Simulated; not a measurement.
Molecule: phenylboronic acid, C6H7BO2 (charge 0, singlet). 
Structure (B3LYP-D3(BJ)/def2-TZVP minimum search):
SMILES: c1cccc(c1)B(O)O
```xyz
16

O     -2.2059     1.5066    -0.0822
B     -1.7240     0.2285    -0.0672
O     -2.6412    -0.7919    -0.1002
C     -0.1755     0.0127    -0.0108
C      0.6806     1.1115     0.1372
C      2.0578     0.9483     0.1957
C      2.6120    -0.3238     0.1033
C      1.7834    -1.4295    -0.0479
C      0.4068    -1.2566    -0.1029
H     -3.1686     1.5356    -0.1070
H     -2.2600    -1.6728    -0.0599
H      0.2519     2.1027     0.2071
H      2.7010     1.8113     0.3123
H      3.6860    -0.4534     0.1478
H      2.2099    -2.4216    -0.1236
H     -0.2147    -2.1375    -0.2295
```

Basis-set convergence of Hartree-Fock and CCSD(T) correlation energies (hartree) with the program. Cores are frozen in the correlated levels unless marked. No spin-orbit coupling. Non-relativistic.

The Hartree-Fock reference is unstable (checked in the largest basis), which strains HF and MP2. 

```
basis        functions       E(HF)  E(corr, CCSD(T))
-----------  ---------  ----------  ----------------
aug-cc-pVDZ        270  -405.87887          -1.38064
aug-cc-pVTZ        575           …                 …
```

Problem. Fill in the missing entries.

Solution. 
- aug-cc-pVTZ, E(HF): -405.97616
- aug-cc-pVTZ, E(corr, CCSD(T)): -1.64014
